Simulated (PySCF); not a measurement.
A GIAO shielding run with PySCF 2.14.0 with density-fitted response routines (density fitting, non-relativistic, gas phase) on SMILES N([SiH2][Si@@H](C(=C)C(N)=O)O)C, C₄H₁₂N₂O₂Si₂:

```
$ OMP_NUM_THREADS=1 python probes_run.py task.json out

{"job": {"kind": "nmr", "xc": "PBE0", "basis": "pcSseg-1"}, "charge": 0, "multiplicity": 1}
C     -2.854012    -1.391246     0.745747
C     -1.679223    -0.980903     0.287041
C     -1.532339    -0.135024    -0.911811
N     -2.518468     0.744571    -1.191154
O     -0.521069    -0.201847    -1.599385
Si     0.034767    -1.529662     0.936065
O      0.668281    -2.570701    -0.143760
Si     1.328778     0.317878     1.358651
N      2.003692     0.820613    -0.137486
C      2.925716     1.918578    -0.287019
H     -3.802108    -1.145296     0.285638
H     -2.910331    -2.036888     1.606454
H     -2.428993     1.345771    -1.993534
H     -3.338245     0.816489    -0.617138
H     -0.231881    -2.440256     2.049834
H      0.817573    -2.257939    -1.034867
H      2.487873     0.083264     2.233722
H      0.550354     1.375848     2.055375
H      1.453210     0.670623    -0.971981
H      3.547057     1.977193     0.604356
H      3.571245     1.756291    -1.153108
H      2.417713     2.882029    -0.411734
```

Hardware: 1 thread of an Arm Neoverse N1, shared host. The job also computes population analyses, field gradients.

Task: How large is the calculation?

Result: 94 electrons, 244 basis functions and 1304 auxiliary functions.

Task: How long does it take, and how much memory does it need?

Result: 2 min of wall time, with 15 SCF cycles and 5 response iterations; peak memory 1.1 GiB. Times on a shared host scatter by some tens of per cent.
